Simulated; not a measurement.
A set of 12 reactions (hydrogenolysis), with CCSD(T)/CBS values in kJ/mol:

| reaction | ΔE |
| --- | --- |
| `O[SiH2]S[SiH2]F` + H₂ → `F[SiH2]S[SiH3]` + H₂O | 78.0 |
| `Br[SiH2]Br` + H₂ → `[SiH3]Br` + HBr | 74.5 |
| `C/C=C(\F)[SeH]` + H₂ → `C=C(F)[SeH]` + CH₄ | -56.3 |
| `BOB1CO1` + H₂ → `B1CO1` + `BO` | 65.1 |
| `C[SiH](S)[SeH]` + H₂ → `S[SiH2][SeH]` + CH₄ | -16.4 |
| `CN([SiH3])[SiH2]F` + H₂ → `CN([SiH3])[SiH3]` + H–F | 134.9 |
| `ClB[CH2][SnH3]` + H₂ → `BCl` + `[CH3][SnH3]` | 19.4 |
| `FC[SiH]([SiH3])[SiH3]` + H₂ → `FC[SiH2][SiH3]` + SiH₄ | -12.8 |
| `C[CH](F)[SnH2][F]` + H₂ → `[F][SnH3]` + `CCF` | -49.3 |
| `CCC(C)Cl` + H₂ → `CC(C)Cl` + CH₄ | -66.1 |
| `CCO[Si](C)(F)Cl` + H₂ → `CCO[SiH](C)F` + HCl | 98.3 |
| `[SiH3]O[Si]1(Cl)CO1` + H₂ → `Cl[SiH]1CO1` + `O[SiH3]` | 105.4 |

Program: an electronic-structure code. Geometries: PBE0-D4/def2-TZVP. ΔE: electronic, gas phase. CCSD(T)/CBS adds triple-zeta CCSD(T) − MP2 to the extrapolated MP2 energy (def2 sets, frozen cores). This one scheme is used for every species. Functionals use def2-TZVPP. B3LYP here is the variant with VWN-RPA as its local correlation; programs differ in this. def2 core potentials past Kr. For Br, Se, Sn outer-core shells are correlated without core-valence functions, which leaves a few kJ/mol of doubt a bond. Scalar relativity is left out up to krypton. One conformer a species, not always the lowest.

Give the mean, mean absolute and largest difference (level minus CCSD(T)/CBS, kJ/mol) for: PBE-D4, r2SCAN-D4, PBE0-D4, B3LYP-D4, ωB97X-V, B2PLYP, r2SCAN, PBE0, B3LYP, CCSD(T)/def2-TZVPP, MP2/def2-QZVPP, SCS-MP2/def2-QZVPP, HF/CBS(def2), MP2/CBS(def2). (An estimate is asked.)

The program gave:
| level | mean | mean absolute | largest |
| --- | --- | --- | --- |
| PBE-D4 | 0.1 | 4.3 | 14.2 |
| r2SCAN-D4 | 2.6 | 3.5 | 7.4 |
| PBE0-D4 | -2.2 | 3.9 | -9.0 |
| B3LYP-D4 | -1.1 | 2.8 | -4.8 |
| ωB97X-V | -2.9 | 3.2 | -8.7 |
| B2PLYP | -5.6 | 6.4 | -11.4 |
| r2SCAN | 1.0 | 3.5 | 6.6 |
| PBE0 | -7.5 | 7.6 | -17.3 |
| B3LYP | -10.7 | 10.8 | -16.5 |
| CCSD(T)/def2-TZVPP | -3.0 | 3.0 | -8.4 |
| MP2/def2-QZVPP | 4.8 | 4.8 | 8.2 |
| SCS-MP2/def2-QZVPP | -0.7 | 2.5 | -8.4 |
| HF/CBS(def2) | -18.6 | 19.2 | -43.8 |
| MP2/CBS(def2) | 6.0 | 6.0 | 11.8 |

The largest T1 diagnostic in the set is 0.016, for `B1CO1` (customary mark 0.02).

CCSD(T)/CBS is a level of theory with its own doubt, and the functionals carry their triple-zeta basis error, so these figures describe this set and don't rank the functionals.

Wall-clock times of runs on species here (2 to 15 atoms): PBE-D4/def2-TZVPP single point (35 runs), 0.1 to 4.9 s each on 2 to 4 threads, plus one NVIDIA H100 GPU for 3 of the runs; r2SCAN-D4/def2-TZVPP single point (35 runs), 0.2 to 7.5 s each on 2 to 4 threads, plus one NVIDIA H100 GPU for 3 of the runs; CCSD(T)/def2-TZVPP single point (35 runs), 0.1 s to 6.8 min each on 2 to 4 threads, plus one NVIDIA H100 GPU for 4 of the runs; PBE0-D4/def2-TZVP vibrational analysis (25 runs), 0.15 s to 8.5 min each on 2 to 4 threads. They ran on various AMD EPYC, Arm Neoverse and Intel Xeon processors (where recorded). Some hosts and some GPUs were shared, and the program was a development build.
